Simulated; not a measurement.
Results of a calculation; reference values are marked as such.
Re4+, 71 electrons, occupied as [Xe] 4f14 5d3 (the NIST ground configuration).

Level of theory: scalar-relativistic Kohn-Sham, OLYP, spin-polarised, spherical densities, finite nucleus; open shells are filled with parallel spins first (spin-orbit coupling, left out, can overturn this in heavy ions); Fermi nuclear charge, rms radius 5.3698 fm (a radial shooting solver on a logarithmic mesh with Libxc functionals).

Energy parts (eV):
| part | energy |
|---|---|
| total | -454215.79 |
| kinetic | 501738.30 |
| electron-nucleus | -1120981.87 |
| Hartree | 174152.32 |
| exchange-correlation | -9124.53 |

Orbitals (lengths in bohr, moments of r in powers of bohr; <r^-3> diverges for s and p1/2; r(90%) holds 90 % of the orbital's charge):
orbital	occ.	eigenvalue (eV)	<r^-3>	r(90%)	<r^4>
1s down	1	-71674.89	-	0.0329	5.462e-07
1s up	1	-71674.88	-	0.0329	5.462e-07
2s up	1	-12472.13	-	0.118	0.00008167
2s down	1	-12471.92	-	0.118	0.00008167
2p up	3	-10894.32	20800	0.111	0.00006450
2p down	3	-10894.16	20800	0.111	0.00006450
3s up	1	-2923.105	-	0.289	0.002991
3s down	1	-2923.031	-	0.289	0.002990
3p up	3	-2457.612	4664	0.296	0.003228
3p down	3	-2457.529	4664	0.296	0.003228
3d up	5	-1929.730	596.3	0.278	0.002488
3d down	5	-1929.584	596.2	0.278	0.002488
4s up	1	-645.7115	-	0.632	0.06951
4s down	1	-645.5422	-	0.632	0.06952
4p up	3	-492.9056	1093	0.680	0.09267
4p down	3	-492.7533	1092	0.680	0.09261
4d up	5	-301.1225	120.1	0.748	0.1344
4d down	5	-300.9428	120.1	0.748	0.1339
5s up	1	-130.5559	-	1.47	2.055
5s down	1	-128.8085	-	1.46	1.999
5p up	3	-91.9021	168.4	1.71	3.724
5p down	3	-89.5644	173.3	1.70	3.677
4f up	7	-87.9491	21.09	0.951	0.3855
4f down	7	-87.5800	21.21	0.942	0.3692
5d up	3	-47.0439	11.34	2.36	13.13
5d down	0	-44.4714	11.11	2.46	15.04

The highest occupied level is 5d up at -47.044 eV. The density falls to 0.001 e/bohr^3 at r = 3.16 bohr. The electron density at the nucleus is 1.649e+06 e/bohr^3 (large components only).

Run on one thread of a shared host, so times are rough (Arm Neoverse N1): 0.36 s of CPU time, 0.36 s wall, 15 iterations on 2189 mesh points.
